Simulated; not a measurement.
# Molecular dynamics of Cl$_{2}$GaH$_{3}$

Input file:

```yaml
crystal:
  periodic: [false, false, false]
  atoms:
    - { symbol: Ga, position_ang: [0.091102, -0.2168, -0.053494] }
    - { symbol: H, position_ang: [0.170054, 0.146574, 1.613827] }
    - { symbol: Cl, position_ang: [2.008367, 0.124208, -0.960705] }
    - { symbol: H, position_ang: [-1.280769, -0.046633, -0.74361] }
    - { symbol: Cl, position_ang: [0.158905, -2.380894, 1.194793] }
    - { symbol: H, position_ang: [0.185241, -0.938555, 1.723189] }
basis:
  gaussian: { orbitals: def2-SVP }
hamiltonian:
  xc: hf
md:
  timestep: 0.5
  n_steps: 200
  ensemble: nve
  temperature: 300.0
  initial_velocities: maxwell_boltzmann
  seed: 9003
```

Run as:

```bash
$ dft run input.yaml --threads 1 --pin off --max-ram 2048MiB --backend cpu --events-out ev --progress --plain --runs-dir out
```

It starts at the highest image of a converged band. Of that band: Neighbouring images differ by up to 1.4 eV, so the band resolves the path poorly. A vibrational analysis at the climbing image gives one clearly imaginary mode, 1557i cm⁻¹: a first-order saddle point.

Output, in part (one step line in 7, the closing report, with atoms numbered from 0):

```
md step     0: t =     0.00 fs  T =   300.0 K  F+E_penalty+E_count = -77374.78957519 eV  E_kin = 0.155112 eV  conserved = -77374.63446319 eV  (28 SCF iters)
md step     7: t =     3.50 fs  T =   177.7 K  F+E_penalty+E_count = -77374.72581391 eV  E_kin = 0.091853 eV  conserved = -77374.63396112 eV  (25 SCF iters)
md step    14: t =     7.00 fs  T =   232.8 K  F+E_penalty+E_count = -77374.75449623 eV  E_kin = 0.120376 eV  conserved = -77374.63412072 eV  (24 SCF iters)
md step    21: t =    10.50 fs  T =   388.2 K  F+E_penalty+E_count = -77374.83546818 eV  E_kin = 0.200696 eV  conserved = -77374.63477215 eV  (22 SCF iters)
md step    28: t =    14.00 fs  T =   585.5 K  F+E_penalty+E_count = -77374.93686074 eV  E_kin = 0.302720 eV  conserved = -77374.63414095 eV  (23 SCF iters)
md step    35: t =    17.50 fs  T =   897.9 K  F+E_penalty+E_count = -77375.09850146 eV  E_kin = 0.464236 eV  conserved = -77374.63426565 eV  (23 SCF iters)
md step    42: t =    21.00 fs  T =  1272.5 K  F+E_penalty+E_count = -77375.29299433 eV  E_kin = 0.657943 eV  conserved = -77374.63505122 eV  (23 SCF iters)
md step    49: t =    24.50 fs  T =  1352.3 K  F+E_penalty+E_count = -77375.33267932 eV  E_kin = 0.699218 eV  conserved = -77374.63346108 eV  (23 SCF iters)
md step    56: t =    28.00 fs  T =  1422.9 K  F+E_penalty+E_count = -77375.37033389 eV  E_kin = 0.735718 eV  conserved = -77374.63461587 eV  (26 SCF iters)
md step    63: t =    31.50 fs  T =  1560.3 K  F+E_penalty+E_count = -77375.44151515 eV  E_kin = 0.806727 eV  conserved = -77374.63478782 eV  (26 SCF iters)
md step    70: t =    35.00 fs  T =  1488.3 K  F+E_penalty+E_count = -77375.40282976 eV  E_kin = 0.769511 eV  conserved = -77374.63331828 eV  (25 SCF iters)
md step    77: t =    38.50 fs  T =  1505.5 K  F+E_penalty+E_count = -77375.41372436 eV  E_kin = 0.778379 eV  conserved = -77374.63534585 eV  (26 SCF iters)
md step    84: t =    42.00 fs  T =  1141.0 K  F+E_penalty+E_count = -77375.22396140 eV  E_kin = 0.589917 eV  conserved = -77374.63404405 eV  (23 SCF iters)
md step    91: t =    45.50 fs  T =  1050.8 K  F+E_penalty+E_count = -77375.17718802 eV  E_kin = 0.543311 eV  conserved = -77374.63387738 eV  (27 SCF iters)
md step    98: t =    49.00 fs  T =  1085.0 K  F+E_penalty+E_count = -77375.19638866 eV  E_kin = 0.560988 eV  conserved = -77374.63540050 eV  (23 SCF iters)
md step   105: t =    52.50 fs  T =   975.9 K  F+E_penalty+E_count = -77375.13845933 eV  E_kin = 0.504600 eV  conserved = -77374.63385884 eV  (25 SCF iters)
md step   112: t =    56.00 fs  T =  1242.7 K  F+E_penalty+E_count = -77375.27680727 eV  E_kin = 0.642517 eV  conserved = -77374.63429058 eV  (23 SCF iters)
md step   119: t =    59.50 fs  T =  1576.3 K  F+E_penalty+E_count = -77375.45051008 eV  E_kin = 0.814997 eV  conserved = -77374.63551261 eV  (23 SCF iters)
md step   126: t =    63.00 fs  T =  1743.0 K  F+E_penalty+E_count = -77375.53532748 eV  E_kin = 0.901212 eV  conserved = -77374.63411585 eV  (23 SCF iters)
md step   133: t =    66.50 fs  T =  1900.0 K  F+E_penalty+E_count = -77375.61692076 eV  E_kin = 0.982360 eV  conserved = -77374.63456027 eV  (23 SCF iters)
md step   140: t =    70.00 fs  T =  1959.3 K  F+E_penalty+E_count = -77375.64900495 eV  E_kin = 1.013041 eV  conserved = -77374.63596382 eV  (23 SCF iters)
md step   147: t =    73.50 fs  T =  1538.0 K  F+E_penalty+E_count = -77375.42876005 eV  E_kin = 0.795189 eV  conserved = -77374.63357092 eV  (23 SCF iters)
md step   154: t =    77.00 fs  T =  1682.5 K  F+E_penalty+E_count = -77375.50485815 eV  E_kin = 0.869937 eV  conserved = -77374.63492100 eV  (23 SCF iters)
md step   161: t =    80.50 fs  T =  1844.9 K  F+E_penalty+E_count = -77375.58969932 eV  E_kin = 0.953889 eV  conserved = -77374.63580988 eV  (23 SCF iters)
md step   168: t =    84.00 fs  T =  1711.2 K  F+E_penalty+E_count = -77375.51844254 eV  E_kin = 0.884782 eV  conserved = -77374.63366094 eV  (23 SCF iters)
md step   175: t =    87.50 fs  T =  1997.8 K  F+E_penalty+E_count = -77375.66854764 eV  E_kin = 1.032937 eV  conserved = -77374.63561021 eV  (26 SCF iters)
md step   182: t =    91.00 fs  T =  1909.2 K  F+E_penalty+E_count = -77375.62253308 eV  E_kin = 0.987110 eV  conserved = -77374.63542280 eV  (25 SCF iters)
md step   189: t =    94.50 fs  T =  1804.6 K  F+E_penalty+E_count = -77375.56691270 eV  E_kin = 0.933052 eV  conserved = -77374.63386115 eV  (27 SCF iters)
md step   196: t =    98.00 fs  T =  1981.5 K  F+E_penalty+E_count = -77375.65999114 eV  E_kin = 1.024511 eV  conserved = -77374.63548047 eV  (27 SCF iters)
md step   200: t =   100.00 fs  T =  1826.8 K  F+E_penalty+E_count = -77375.57767823 eV  E_kin = 0.944537 eV  conserved = -77374.63314128 eV  (28 SCF iters)
Total energy: -77375.57767823 eV, -2843.5000326246 hartree
Atom 0 at    -0.000203     0.216555    -0.248317 Å, force     0.220699    -0.688331    -0.501821 eV/Å
Atom 1 at    -0.339137     0.612492     1.168222 Å, force     0.139856     0.520526     0.862508 eV/Å
Atom 2 at     2.066794     0.004236    -0.928217 Å, force    -0.205352     0.132248     0.200952 eV/Å
Atom 3 at    -1.073677    -0.311119    -1.208228 Å, force    -0.243025     0.006572    -0.529468 eV/Å
Atom 4 at     0.258639    -3.077631     1.579633 Å, force    -2.350113    -1.509800     0.284093 eV/Å
Atom 5 at     1.240543    -2.392457     1.432372 Å, force     2.437935     1.538786    -0.316265 eV/Å
Dipole moment:    -0.178968     0.230435     0.134095 e Å
```

The run went to its last step. The conserved energy stayed within 0.27 meV per atom of its start (net change 0.22 meV per atom), so the integration is sound. The kinetic energy rose, since the run started high on the potential surface and went downhill. It ends in pieces (ClGaH2 + ClH), so much of that is their flight and rotation, not heat. A run of 0.1 ps of so small a system gives no equilibrium averages. The orbitals stay closed-shell, which can raise the energy where a bond breaks towards radicals; this wasn't checked here.

Between its relaxed ends the band would form Ga1–Cl5, H2–H6 and break Ga1–H2, Cl5–H6. These pairs go: Ga1–Cl5 2.50 → 3.78 Å, H2–H6 1.09 → 3.41 Å, Ga1–H2 1.71 → 1.51 Å, Cl5–H6 1.54 → 1.21 Å. In the last frame they stand as before the step (other bonds may differ from the relaxed reactants and products). It ends as ClGaH2 + ClH. Pairs count as bonded within 1.25 times the sum of covalent radii (0.12 Å more for H–H).

Last frame:

```xyz
6
Properties=species:S:1:pos:R:3
Ga 0.000 0.217 -0.248
H -0.339 0.613 1.168
Cl 2.067 0.004 -0.928
H -1.074 -0.311 -1.208
Cl 0.259 -3.078 1.580
H 1.240 -2.393 1.432
```

Time of the run: 4.8 min on 1 thread of Arm Neoverse V1, on a shared host, peak memory 0.16 GiB.
